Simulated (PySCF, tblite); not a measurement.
C5H8BNS2.
Structure used (GFN2-xTB), in Å, numbered top down from 1:
```xyz
17
C5H8BNS2 angstrom
C      3.1275    0.3005   -0.5471
B      1.5617    0.2290   -0.3258
S      0.5397    0.1213   -1.7916
C     -1.2061    0.1020   -1.2178
C     -1.3991   -0.6057    0.1211
C     -2.8170   -0.8074    0.3349
N     -3.9371   -0.9484    0.5090
C     -0.8515    0.2123    1.2886
S      0.9836    0.2364    1.3694
H      3.4310   -0.0904   -1.5161
H      3.6777   -0.2357    0.2238
H      3.4697    1.3352   -0.5039
H     -1.5522    1.1353   -1.1633
H     -1.7537   -0.4111   -2.0086
H     -0.9155   -1.5912    0.0963
H     -1.1663   -0.2150    2.2408
H     -1.1994    1.2449    1.2333
```

Jobs on this species (17 atoms, 82 electrons) with PySCF (density fitting) and tblite. Hardware of each: Arm Neoverse N1, one thread (shared host). Other jobs ran on the host; a repeat could differ by tens of per cent or more.

```
level and settings                                                             work  basis functions  SCF cycles  wall time
     PBE0/pcSseg-1  shieldings, ring-centre shieldings, charges and field gradients              207           ?          ?
          GFN2-xTB                                                L-BFGS relaxation                –           –          –
          GFN2-xTB                                    Hessian by finite differences                –           –          –
```

Q: Fill in the missing figures.

A: 
- PBE0/pcSseg-1; shieldings, ring-centre shieldings, charges and field gradients: 70 s, 14 SCF cycles
